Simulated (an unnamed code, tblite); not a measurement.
Cost and result up the ladder for [Ga(NMe2)H3]- (C₂H₉GaN⁻) (13 atoms). The state is a singlet with charge -1. Geometry: PBE-D4/def2-SVPD.

```
atom   x (Å)   y (Å)   z (Å)
 Ga1   1.129   1.016   0.926
  N2  -0.394   0.212  -0.041
  C3  -0.978  -0.956   0.554
  C4  -0.228   0.044  -1.456
  H5  -1.991  -1.184   0.121
  H6  -1.106  -0.817   1.647
  H7  -0.370  -1.901   0.412
  H8   0.220   0.953  -1.910
  H9   0.436  -0.828  -1.745
 H10  -1.210  -0.142  -1.974
 H11   0.627   1.233   2.452
 H12   1.476   2.395   0.149
 H13   2.390  -0.026   0.864
```

The unnamed code on 2 threads of Arm Neoverse V2 on a shared host; xTB runs through tblite. Times are rough, summed over both states, and most runs start from the orbitals of an earlier one. PBE0-D4/def2-TZVPD serves as the yardstick here, not as an exact answer. The other state is a triplet.

The xTB rows come from tblite.

xTB has no spin-polarisation term.

| level | functions | vertical triplet (eV) | difference from PBE0-D4/def2-TZVPD (eV) | remarks |
| --- | --- | --- | --- | --- |
| PBE0-D4/def2-TZVPD | 246 | 3.50 | 0.00 | HOMO above zero (triplet) |
| PBE-D4/def2-TZVPD | 246 | 3.35 | -0.15 | HOMO above zero (singlet), HOMO above zero (triplet) |
| GFN1-xTB | 39 | 6.09 | 2.59 | – |
| r2SCAN-D4/def2-TZVPD (with forces) | 246 | 3.42 | -0.08 | HOMO above zero (triplet) |

Estimate how long each takes.

PBE-D4/def2-TZVPD 20 s; PBE0-D4/def2-TZVPD 26 s; r2SCAN-D4/def2-TZVPD (with forces) 35 s. On shared hardware such times vary by a factor of up to 3.
